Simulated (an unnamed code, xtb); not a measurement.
# C4H8BCl: which of two isomers lies lower

Structure I: `B[C@@H]1CC[C@@H]1Cl`, a singlet. Structure II: `BC1(Cl)CCC1`, a singlet. Both are isolated molecules in the gas phase, relaxed with r2SCAN-D4/def2-SVP; the shapes shown needn't be the lowest conformers.

I (Å):

| atom | x (Å) | y (Å) | z (Å) |
| --- | --- | --- | --- |
| C | -0.9541 | -0.1080 | 1.2604 |
| C | -2.1530 | 0.8863 | 1.3256 |
| C | -1.1499 | 2.0580 | 1.4575 |
| C | -0.0986 | 1.0255 | 1.8746 |
| B | -0.3378 | -0.3736 | -0.1663 |
| Cl | 1.5776 | 1.2153 | 1.1689 |
| H | 0.3373 | -1.3519 | -0.3739 |
| H | -0.5711 | 0.3868 | -1.0779 |
| H | -1.0195 | -1.0168 | 1.8808 |
| H | -2.8327 | 0.9097 | 0.4595 |
| H | -2.7499 | 0.7490 | 2.2407 |
| H | -1.3668 | 2.8688 | 2.1695 |
| H | -0.9017 | 2.4945 | 0.4792 |
| H | 0.0479 | 0.9429 | 2.9614 |

II (Å):

```yaml
atoms:
  - { symbol: C, position_ang: [-0.4050, -0.2794, -0.5159] }
  - { symbol: C, position_ang: [0.3154, 1.1132, -0.7152] }
  - { symbol: C, position_ang: [0.9492, 0.9242, 0.6795] }
  - { symbol: C, position_ang: [-0.1028, -0.1649, 0.9927] }
  - { symbol: B, position_ang: [0.5115, -1.1096, -1.4432] }
  - { symbol: Cl, position_ang: [-2.1571, -0.3276, -0.9570] }
  - { symbol: H, position_ang: [1.6292, -1.3750, -1.0646] }
  - { symbol: H, position_ang: [0.1730, -1.3570, -2.5721] }
  - { symbol: H, position_ang: [-0.4490, 1.9047, -0.7545] }
  - { symbol: H, position_ang: [0.9831, 1.2399, -1.5885] }
  - { symbol: H, position_ang: [0.9591, 1.8076, 1.3353] }
  - { symbol: H, position_ang: [1.9706, 0.5211, 0.6178] }
  - { symbol: H, position_ang: [0.2242, -1.0817, 1.5070] }
  - { symbol: H, position_ang: [-0.9709, 0.2546, 1.5226] }
```

Energies in hartree; the thermal terms are from GFN2-xTB frequencies at re-optimised GFN2-xTB minima (ideal gas, soft modes damped towards free rotors, one conformer each, 298.15 K, 1 atm) and include the zero-point energy:

|  | I | II |
| --- | --- | --- |
| E, CCSD(T)/def2-SVP | −640.853666 | −640.852966 |
| E, MP2/def2-SVP | −640.758722 | −640.758553 |
| E, MP2/def2-TZVPP | −641.305128 | −641.305744 |
| zero-point energy | 0.111719 | 0.109918 |
| H(298 K) − E | 0.118765 | 0.117885 |
| G(298 K) − E | 0.081633 | 0.078862 |

Problem. Correct the CCSD(T) difference for the basis set by the MP2 change, then work out ΔE, ΔE₀, ΔH and ΔG for I → II in kJ/mol (1 Eh = 2625.50 kJ/mol) and the equilibrium ratio [II]/[I].

Solution. 1. Differences II − I: CCSD(T) +0.000700, MP2 in the small set +0.000169, MP2 in the large set −0.000616 Eh.
2. ΔE = +0.000700 + (−0.000616 − (+0.000169)) = −0.000085 Eh = −0.22 kJ/mol.
3. ΔE₀ = ΔE + ΔZPE = −0.000085 + (−0.001801) Eh = −4.95 kJ/mol.
4. ΔH = ΔE + (−0.000880) Eh = −2.53 kJ/mol.
5. ΔG = ΔE + (−0.002771) Eh = −7.50 kJ/mol, so ΔS = (ΔH − ΔG)/T = +16.7 J/(mol K).
6. kT = 0.9442 mEh, so K = [II]/[I] = exp(−ΔG/kT) = exp(+3.02) ≈ 21.

The sums favour II, but ΔE leans on the basis-set step (CCSD(T) alone has the other sign or is under 1 kcal/mol), so the order isn't settled. An error of 4 kJ/mol in ΔG would change K by a factor of 5. Mirror images and further conformers aren't counted.

As drawn, both hold the same kinds of bond in the same numbers.

Other levels gave ΔE = +1.1 (r2SCAN-D4/def2-SVP); +6.0 (HF/def2-SVP); +0.4 (MP2/def2-SVP); +1.8 (CCSD(T)/def2-SVP) kJ/mol. The correlated steps freeze 10 core orbitals. Programs: unnamed code, xtb 6.7.1.

Wall-clock times with 14 atoms in the input: unnamed code (10 runs), 0.46 to 67 s each. They ran on 2 threads of Intel Xeon Platinum 8259CL (Skylake/Cascade Lake). Each time covers all that its run computed. The hosts were shared, so the times are rough. The unnamed code was a development build.
